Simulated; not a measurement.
The gradient vanishes at this geometry of H4S2Si2.

```xyz
8

Si     1.1959    -0.0999    -0.0128
Si    -1.1153    -0.4371     0.0713
S     -1.3413     1.7148    -0.1651
S      0.7808     2.0245    -0.2425
H      1.9377    -0.6666    -1.1832
H      1.9860    -0.3969     1.2237
H     -1.7459    -1.2041    -1.0492
H     -1.6977    -0.9346     1.3577
```
Charge 0, spin multiplicity 1.

Q: Minimum or saddle, according to PBE/def2-TZVP, restricted as run?

A: First-order saddle, 67i cm⁻¹. Modes (cm⁻¹): 67i, 238, 326, 430, 461, 463, 497, 516, 584, 591, 666, 756 (the lowest ones). The lowest imaginary mode moves mainly H8, H6, H7, H5, S3. Stepping along it and relaxing lowers the energy by 1.13 kcal/mol: the bonds are kept (that point against this one: another conformation, Si–S–S–Si torsions 31° against 0°), and the point group is then C2 (minimum).
